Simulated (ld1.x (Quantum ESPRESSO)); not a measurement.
Pu: TM pseudisation with PBE, scalar-relativistic reference atom.

- Element: Pu
- Generator: ld1.x (Quantum ESPRESSO) 7.5
- Type: norm-conserving Troullier–Martins (Kleinman–Bylander form)
- Functional: PBE
- Relativity: scalar-relativistic
- Frozen core: [Xe] 4f14 5d10
- Valence charge: 16
- Reference configuration: 5f5 6s2 6p6 6d0 7s0 7p0 (charge +3)
- Partial waves: 6s (bound): rc 2.30 bohr; 6d (bound, empty): rc 3.25 bohr; 5f (bound): rc 1.10 bohr; 6p (bound): rc 1.90 bohr
- Local potential: the p channel
- Core correction: none

Poles of the logarithmic derivatives, all-electron (AE) and pseudo (PS). s: poles at -0.6, 4.8 (AE) and -0.9, 3.2 (PS) Ry. p: poles at -3.5, 0.7 (AE) and -3.5, 0.6 (PS) Ry. d: poles at -1.3, 2.7 (AE) and -1.3, 2.4 (PS) Ry. f: poles at -2.1, 1.0 (AE) and -2.1, 1.1 (PS) Ry. Test radius 3.54 bohr.

* Cutoffs needed: 160 Ry and 180 Ry (the cutoffs (Ry, on a coarse ladder) from which the occupation-weighted sum of valence levels, in a spherical-Bessel basis at the reference potential, stays within 10 and 1 mRy of its value at 400 Ry)
* Ghost test: no extra level below or beside the all-electron valence levels (s, d, f, p tested) (spherical-Bessel basis up to 400 Ry, 20 bohr box)
* Configuration tests: 2 of 7 tests not solved or not reliable; not counted: 5f6 6s2 6p6 6d0 7s0 7p1 (solver errors, printed error -2.0 eV)

Time and hardware: the run behind this took 2.2 s of wall time on one thread (processor not recorded).
